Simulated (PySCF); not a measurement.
Geometry (Å), X unknown:
| atom | x | y | z |
| --- | --- | --- | --- |
| X1 | 1.39 | 1.27 | 1.27 |
| C2 | 0.94 | 0.61 | -0.54 |
| C3 | -0.32 | 1.29 | -1.04 |
| C4 | -1.57 | 0.81 | -0.32 |
| C5 | -1.69 | -0.71 | -0.36 |
| C6 | -0.44 | -1.38 | 0.20 |
| C7 | 0.82 | -0.90 | -0.53 |
| H8 | 1.81 | 0.92 | -1.13 |
| H9 | -0.22 | 2.38 | -0.97 |
| H10 | -0.40 | 1.05 | -2.11 |
| H11 | -1.54 | 1.15 | 0.73 |
| H12 | -2.46 | 1.28 | -0.77 |
| H13 | -2.58 | -1.04 | 0.20 |
| H14 | -1.84 | -1.04 | -1.41 |
| H15 | -0.34 | -1.15 | 1.27 |
| H16 | -0.52 | -2.48 | 0.12 |
| H17 | 1.72 | -1.36 | -0.10 |
| H18 | 0.78 | -1.22 | -1.58 |

Total charge 0, multiplicity 1, PBE0-D3(BJ)/def2-SVP geometry.

GIAO shieldings of the other atoms, PBE0, x2c-TZVPall-2c with free s on X and pcSseg-1 elsewhere, two-component X2C with screened spin–orbit coupling, gas phase (PySCF).

```json
{"atoms": "C2", "spin-free (ppm)": "119.9", "with spin–orbit (ppm)": "130.1"}
{"atoms": "C3/C7", "spin-free (ppm)": "146.6", "with spin–orbit (ppm)": "147.3"}
{"atoms": "C4/C6", "spin-free (ppm)": "161.9", "with spin–orbit (ppm)": "162.1"}
{"atoms": "C5", "spin-free (ppm)": "155.9", "with spin–orbit (ppm)": "156.4"}
{"atoms": "H8", "spin-free (ppm)": "26.91", "with spin–orbit (ppm)": "26.91"}
{"atoms": "H9/H17", "spin-free (ppm)": "29.36", "with spin–orbit (ppm)": "29.33"}
{"atoms": "H10/H18", "spin-free (ppm)": "29.67", "with spin–orbit (ppm)": "29.76"}
{"atoms": "H11/H15", "spin-free (ppm)": "29.23", "with spin–orbit (ppm)": "29.26"}
{"atoms": "H12/H16", "spin-free (ppm)": "29.94", "with spin–orbit (ppm)": "29.96"}
{"atoms": "H13", "spin-free (ppm)": "29.62", "with spin–orbit (ppm)": "29.64"}
{"atoms": "H14", "spin-free (ppm)": "30.18", "with spin–orbit (ppm)": "30.18"}
```

The difference holds spin–orbit coupling.

Task: What is X, and roughly what is its own shielding with spin–orbit coupling?

Result: X is bromine (Br); σ = 2541 ppm at X1. The compound is `BrC1CCCCC1`, C₆H₁₁Br.

Timing: of two timed runs behind this (inputs of 18 atoms), the shorter took 55 s of wall time and the longer 2.6 min, on one thread of Arm Neoverse V2. The hosts were shared, so the times are rough.
